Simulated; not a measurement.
Results of a calculation; reference values are marked as such.
Correlation energies from several functionals, in hartree. Species: Tc [Kr] 4d5 5s2; Mg2+ [Ne]; Al3+ [Ne]. Level of theory: non-relativistic Kohn-Sham, PBE, spin-polarised, spherical densities, point nucleus (a radial shooting solver on a logarithmic mesh with Libxc functionals). Every spin shell is full or empty, so the densities are truly spherical. Functionals are evaluated on that one density, not self-consistently.

functional       Tc      Mg2+      Al3+
PW92        -3.9374  -0.81757  -0.84882
PZ          -3.9298  -0.81459  -0.84595
Chachiyo    -3.8782  -0.80223  -0.83373
PBE         -2.1461  -0.37381  -0.38267
PBEsol      -2.4443  -0.44008  -0.45091
AM05        -3.6544  -0.73706  -0.76592
OP (B88)    -2.0034  -0.41217  -0.42416
TPSS        -2.1482  -0.37715  -0.38603
revTPSS     -2.1790  -0.38676  -0.39520
SCAN        -2.1605  -0.36468  -0.37217
B95         -2.5959  -0.43463  -0.45319
Tao-Mo      -2.0637  -0.33765  -0.34649

Time and hardware: 3 timed runs behind this needed 0.09 to 0.2 s of wall time each, on one thread (processor not recorded).
